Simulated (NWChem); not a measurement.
```json
[
 {"": "A", "SMILES": "C=CB(F)C#C", "formula": "C4H4BF", "geometry optimised at": "PBE0/def2-SVP"},
 {"": "B", "SMILES": "[NH2][Be][NH2]", "formula": "BeN2H4", "geometry optimised at": "PBE0/def2-SVP"},
 {"": "C", "SMILES": "C#CB(Cl)O", "formula": "C2H2BClO", "geometry optimised at": "PBE0/def2-SVP"},
 {"": "D", "SMILES": "OB(O)Br", "formula": "BH2O2Br", "geometry optimised at": "PBE0/def2-SVP"}
]
```

Problem. Rank by dipole moment, lowest first, as NWChem gives it at PBE0/STO-3G. Flexible species stand in one conformer each, which need not be the lowest.

Solution. B (0.00 D), A (0.43 D), D (2.55 D), C (3.55 D)
